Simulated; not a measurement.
C$_{3}$H$_{7}$AlO (`CO[CH]1[CH2][AlH]1`), relaxed with RKS PBE-D4/def2-SVP in the Gaussian-basis code of the program from a rough embedded geometry. The force threshold is 0.03 eV/Å; the program also tests the step.

Charge 0, multiplicity 1.

Start:

```xyz
12

C    -1.830   -0.212    0.424
O    -0.557   -0.804    0.380
C     0.357    0.226    0.361
C     1.866   -0.241    0.182
Al    1.121    0.681   -1.420
H    -2.579   -1.081    0.327
H    -2.016    0.351    1.304
H    -1.973    0.391   -0.530
H     0.300    1.023    1.176
H     2.560    0.294    0.751
H     1.869   -1.357    0.060
H     0.884    0.729   -3.015
```

(1) How much energy does the relaxation release, and in how many steps? (Best estimate.)

(2) Which bonds change most? (Best estimate.)

(3) Give the relaxed structure. (An estimate is asked.)

Results:

(1) Computed: 50.78 kJ/mol, in 17 steps, 4 of them rejected.

(2) The program gave: C4–H10 from 1.045 to 1.106 Å; C1–H7 from 1.061 to 1.118 Å; C4–Al5 from 1.992 to 1.941 Å; C1–H6 from 1.151 to 1.108 Å.

(3) The calculation gave: 
```xyz
12

C    -1.913   -0.304    0.510
O    -0.576   -0.726    0.623
C     0.352    0.256    0.262
C     1.809   -0.230    0.071
Al    1.129    0.669   -1.509
H    -2.562   -1.156    0.791
H    -2.145    0.557    1.185
H    -2.151    0.017   -0.535
H     0.292    1.159    0.920
H     2.544   -0.022    0.871
H     1.815   -1.318   -0.169
H     1.404    1.099   -3.019
```
